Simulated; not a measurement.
Two structures, one formula

The two ends of one reaction step of C3H11B, closed shell (PBE0-D4/def2-TZVP).

A:

B1  (-0.816, 1.496, -0.567)
C2  (0.927, -0.373, 1.190)
C3  (0.101, -1.646, 1.158)
H4  (-1.769, 1.075, 0.028)
H5  (-0.297, 2.497, -0.162)
H6  (1.512, -0.248, 0.276)
C7  (-0.357, 0.840, -1.894)
H8  (0.292, 0.512, 1.310)
H9  (1.627, -0.368, 2.030)
H10  (0.736, -2.528, 1.051)
H11  (-0.480, -1.766, 2.075)
H12  (-0.603, -1.643, 0.323)
H13  (-0.970, 1.347, -2.661)
H14  (-0.585, -0.223, -1.988)
H15  (0.682, 1.029, -2.170)
(Å)

B:

| atom | x (Å) | y (Å) | z (Å) |
| --- | --- | --- | --- |
| B1 | -0.6706 | 1.0994 | 0.6647 |
| C2 | 0.2139 | 0.0573 | 1.3931 |
| C3 | -0.1157 | -1.4194 | 1.2263 |
| H4 | -1.7716 | 0.8192 | 0.2784 |
| H5 | -0.3037 | 2.2363 | 0.5628 |
| H6 | 1.2833 | 0.2699 | -1.6598 |
| C7 | 0.3872 | 0.3992 | -2.2662 |
| H8 | 0.0458 | 0.3612 | 2.4468 |
| H9 | 1.2816 | 0.2547 | 1.2461 |
| H10 | 0.0941 | -1.7528 | 0.2071 |
| H11 | 0.4656 | -2.0513 | 1.9024 |
| H12 | -1.1746 | -1.6099 | 1.4168 |
| H13 | -0.1565 | 1.2864 | -1.9377 |
| H14 | -0.2519 | -0.4780 | -2.1712 |
| H15 | 0.6735 | 0.5278 | -3.3098 |

Program: an electronic-structure code. Basis: def2-TZVPP. Cores are frozen in the correlated methods. B3LYP uses VWN-RPA correlation.

Q: Which structure is lower at CCSD(T), and by how much? (An estimate is asked for; the value comes from the calculation.)

A: Computed: A, by 0.017 eV (electronic energy, against the other); a gap this small isn't resolved in one triple-zeta basis. By their contacts, A is a complex of CH₅B ([BH2][CH3]) + C₂H₆ (CC) and B is a complex of C₂H₇B ([BH2][CH2][CH3]) + CH₄.

All methods give the same order:

| method | E(B) − E(A) (eV) |
| --- | --- |
| SPW92 | 0.034 |
| PBE-D4 | 0.018 |
| BLYP-D4 | 0.014 |
| r2SCAN-D4 | 0.021 |
| B97M-V | 0.022 |
| PBE0-D4 | 0.022 |
| B3LYP-D4 | 0.018 |
| r2SCAN0-D4 | 0.024 |
| BHLYP-D4 | 0.022 |
| CAM-B3LYP-D4 | 0.021 |
| wB97X-V | 0.018 |
| wB97M-V | 0.019 |
| B2PLYP | 0.020 |
| PBE-QIDH | 0.022 |
| RPA on PBE | 0.010 |
| HF | 0.021 |
| MP2 | 0.013 |
| CCSD | 0.020 |
| CCSD(T) | 0.017 |

The T1 diagnostic stays at or below 0.009.

Labels in which every atom is bracketed show which atoms are joined, not bond orders.

For scale, one of the runs: CCSD(T)/def2-TZVPP, 278 basis functions, launched by `dft run in.yaml --threads 4 --pin off --events-out ev --progress --plain --max-ram 9574MiB`. The run took 3.1 min on 4 CPU threads of an Arm Neoverse V1 (shared host), with 8.1 GiB of host memory at its peak.
